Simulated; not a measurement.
Pa34+, configuration [Kr] 4d10 4f11 (the NIST ground configuration). Calculated with a radial shooting solver on a logarithmic mesh with Libxc functionals: scalar-relativistic Kohn-Sham, SCAN, spin-polarised, spherical densities, finite nucleus; open shells are filled with parallel spins first (spin-orbit coupling, left out, can overturn this in heavy ions); meta-GGA in the generalised Kohn-Sham scheme; Fermi nuclear charge, rms radius 5.6995 fm.

Normalised radial functions P(r) = r R(r), r in bohr:

r            4p up   4f up
0.0007903   0.0074  0.0000
0.001013    0.0110  0.0000
0.001287    0.0161  0.0000
0.001637    0.0236  0.0000
0.002081    0.0346  0.0000
0.002666    0.0512  0.0000
0.003389    0.0745  0.0000
0.004309    0.1077  0.0000
0.005477    0.1543  0.0000
0.007019    0.2208  0.0001
0.008923    0.3069  0.0003
0.01134     0.4164  0.0006
0.01442     0.5466  0.0014
0.01848     0.6899  0.0035
0.02349     0.8084  0.0079
0.02986     0.8586  0.0177
0.03796     0.7751  0.0383
0.04865     0.4812  0.0818
0.06185    -0.0204  0.1627
0.07862    -0.6378  0.3052
0.09995    -1.1253  0.5340
0.1281     -1.1424  0.8700
0.1628     -0.4819  1.2606
0.207       0.6574  1.6259
0.2631      1.6857  1.8252
0.3372      2.0166  1.7360
0.4286      1.5598  1.3601
0.5449      0.8156  0.8433
0.6927      0.2764  0.3876
0.8877      0.0521  0.1155
1.128       0.0054  0.0215

4p up: eigenvalue -2071.8 eV, 2 radial nodes at r = 0.0613, 0.181 bohr, <r> = 0.341 bohr, 90 % of the charge inside 0.489 bohr. 4f up: eigenvalue -1389.7 eV, 0 radial nodes, <r> = 0.334 bohr, 90 % of the charge inside 0.506 bohr.

The calculation behind this took 0.2 s (wall time) on one thread (processor not recorded).
